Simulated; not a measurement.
All-electron atom: Mo+ in [Ar] 3d10 4p6 4d5 4f2 (not the ground configuration).

Method: Dirac Kohn-Sham, BLYP, spin-unpolarised, spherical densities, point nucleus; open shells fill j = l - 1/2 first; computed with a radial shooting solver on a logarithmic mesh with Libxc functionals.

Energy parts (eV):
| part | energy |
|---|---|
| total | -110034.952 |
| kinetic | 114096.455 |
| electron-nucleus | -264762.828 |
| Hartree | 43980.743 |
| exchange-correlation | -3349.321 |

Orbitals (lengths in bohr, moments of r in powers of bohr):
orbital  occ.  eigenvalue (eV)     <r^2>      <r>
1s1/2       2        -19849.44  0.001668  0.03516
2s1/2       2        -2829.031   0.02779   0.1534
2p1/2       2        -2605.456   0.02098   0.1307
2p3/2       4        -2498.793   0.02234   0.1353
3s1/2       2        -506.3550    0.2105   0.4285
3p1/2       2        -421.2517    0.2085   0.4230
3p3/2       4        -403.6666    0.2187   0.4335
3d3/2       4        -253.0800    0.2046   0.4125
3d5/2       6        -249.7470    0.2079   0.4159
4s1/2       0         -90.2430     1.324    1.082
4p1/2       2         -65.3102     1.566    1.171
4p3/2       4         -62.5788     1.639    1.199
4d3/2       4         -25.3888     2.828    1.550
4d5/2       1         -25.0704     2.872    1.562
5p1/2       0         -12.5231     11.68    3.216
5p3/2       0         -12.1621     12.18    3.284
5d3/2       0          -5.5283     28.72    5.035
5d5/2       0          -5.4966     29.01    5.060
4f5/2       2          -2.9238     43.80    6.116
4f7/2       0          -2.9234     43.82    6.117

The highest occupied level is 4f5/2 at -2.924 eV. The configuration is held as typed, so some empty levels lie below it. Summed over all electrons, <r^2> = 115.4 bohr^2, which gives a Langevin (diamagnetic) susceptibility term of -91.4 x 10^-6 cm^3/mol. The density falls to 0.001 e/bohr^3 at r = 5.17 bohr.

The calculation behind this took 0.13 s of wall time on one thread (processor not recorded).
